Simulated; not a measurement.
Molecule: CH3Br3GeO (charge 0, singlet). 
Structure (B3LYP-D3(BJ)/def2-TZVP minimum search):
SMILES: [Br][Ge]([O]C)([Br])[Br]
```xyz
9

C     -2.9688    -0.0931    -0.1725
O     -1.7741    -0.1899    -0.9523
Ge    -0.2017    -0.0331    -0.1812
Br     0.0592    -1.6736     1.4244
Br     1.3445    -0.2627    -1.8512
Br    -0.0231     2.0320     0.8388
H     -3.0500     0.8842     0.3093
H     -3.8007    -0.2208    -0.8634
H     -3.0109    -0.8770     0.5876
```

Dipole moments at this geometry, in debye (magnitudes).

```json
[
 {"level": "SVWN5/def2-TZVPD", "program": "unnamed code", "dipole (D)": "1.49"},
 {"level": "BLYP/def2-TZVPD", "program": "unnamed code", "dipole (D)": "1.47"},
 {"level": "BHLYP/def2-TZVPD", "program": "unnamed code", "dipole (D)": "1.50"},
 {"level": "LC-wPBE/def2-TZVPD", "program": "unnamed code", "dipole (D)": "1.51"},
 {"level": "wB97M-V/def2-TZVPD", "program": "unnamed code", "dipole (D)": "1.45"},
 {"level": "CCSD(T)/aug-cc-pVDZ", "program": "unnamed code", "dipole (D)": "…"}
]
```

Q: Complete the blanks.

A: 
- CCSD(T)/aug-cc-pVDZ, dipole (D): 1.43
